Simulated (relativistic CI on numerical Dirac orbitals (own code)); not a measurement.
## One change at a time: Pu XXXVII

Base calculation: Dirac-Coulomb-Breit CI, separate exchange-only KLI orbitals for each configuration, QED by a radiative potential, unscaled Slater integrals.

CI space (outside the closed core [Ar] 3d10): 4s²4p⁶4d¹⁰4f¹², 4s²4p⁶4d¹⁰4f¹¹5s, 4s²4p⁶4d⁹4f¹³, 4s²4p⁶4d¹⁰4f¹⁰5s², 4s²4p⁶4d⁸4f¹⁴, 4s²4p⁶4d¹⁰4f¹¹5p, 4s²4p⁶4d¹⁰4f¹⁰5s5p, 4s²4p⁵4d¹⁰4f¹³, 4s²4p⁶4d¹⁰4f¹¹5d, 4s²4p⁶4d¹⁰4f¹⁰5p², 4s²4p⁶4d¹⁰4f¹⁰5s5d, 4s²4p⁶4d⁹4f¹²5s, 4s²4p⁶4d⁹4f¹¹5s², 4s4p⁶4d¹⁰4f¹³, 4s²4p⁶4d¹⁰4f¹¹5f, 4s²4p⁴4d¹⁰4f¹⁴, 4s²4p⁶4d⁸4f¹³5s, 4s²4p⁶4d⁹4f¹²5p, 4s²4p⁶4d¹⁰4f¹¹6s, 4s²4p⁶4d¹⁰4f¹¹5g, 4s²4p⁶4d¹⁰4f¹¹6p, 4s²4p⁵4d⁹4f¹⁴, 4s²4p⁶4d¹⁰4f¹¹6d, 4s²4p⁶4d⁸4f¹³5d, 4s²4p⁵4d¹⁰4f¹²5s, 4p⁶4d¹⁰4f¹⁴, 4s²4p⁶4d¹⁰4f¹¹7s, 4s4p⁶4d⁹4f¹⁴, 4s²4p⁴4d¹⁰4f¹³5s, 4s4p⁶4d¹⁰4f¹²5s, 4s4p⁵4d¹⁰4f¹⁴, 4s4p⁵4d¹⁰4f¹³5s, 4s4p⁶4d¹⁰4f¹²6s. Levels of other configurations are missing.

Variants: (1) valence Slater integrals scaled by 0.9; (2) configuration mixing switched off. Shifts of the energy above 4s²4p⁶4d¹⁰4f¹² ³H6, in cm⁻¹, for the lowest level and the first level of each name with at least 55 % of one term (blank where a level changes its place among those of its configuration and J or its character, or is not in the variant):

```
                Level     Base    Δ(1)    Δ(2)
   4s²4p⁶4d¹⁰4f¹² ³H6        0       0       0
   4s²4p⁶4d¹⁰4f¹² ³F4    12935   -1290   +1649
   4s²4p⁶4d¹⁰4f¹² ³H5   102270    +354     -86
   4s²4p⁶4d¹⁰4f¹² ³F3   121850   -1357   +1338
   4s²4p⁶4d¹⁰4f¹² ³P0   133141  -11490   +6832
   4s²4p⁶4d¹⁰4f¹² ³P2   163949   -5260   +2772
   4s²4p⁶4d¹⁰4f¹² ¹I6   178638   -7711    +134
   4s²4p⁶4d¹⁰4f¹² ³P1   193340   -8163   +3860
   4s²4p⁶4d¹⁰4f¹² ³H4   217332    -316    +559
   4s²4p⁶4d¹⁰4f¹² ¹S0   363161  -14944   +9725
4s²4p⁶4d¹⁰4f¹¹5s ⁵I°8  1719713   +6531   +3790
4s²4p⁶4d¹⁰4f¹¹5s ³I°7  1737421   +4733   +4159
4s²4p⁶4d¹⁰4f¹¹5s ³D°3  1823786   -2404   +9989
4s²4p⁶4d¹⁰4f¹¹5s ⁵I°7  1824235   +6525   +3572
4s²4p⁶4d¹⁰4f¹¹5s ³K°8  1879546    +447   +4060
4s²4p⁶4d¹⁰4f¹¹5s ³P°0  1905286    -616  +11166
4s²4p⁶4d¹⁰4f¹¹5s ⁵D°4  1925244   -2314   +8912
4s²4p⁶4d¹⁰4f¹¹5s ³L°9  1929786   -4481   +3446
```

At this charge energies of transitions that change n are usually good to better than 1 %, and those within a shell (Δn = 0) to a few per cent. Terms inside the open d or f shell come out too wide with unscaled integrals, by 10 to 20 % near the neutral atom and by less at high charge.

Ionisation energy from one configuration of each of the two ions, the ground ones as tabulated or assumed: base 1562.85 eV; valence Slater integrals scaled by 0.9 1563.45 eV. The NIST ASD value (theoretical) is 1500 ± 70 eV.

LS names give the leading component of a level, which can be under half, so a name can repeat, a term be missing and a line seem to break the LS rules.

Cost: 3 timed runs behind this needed 14 to 15 s of wall time each, on one thread (processor not recorded).
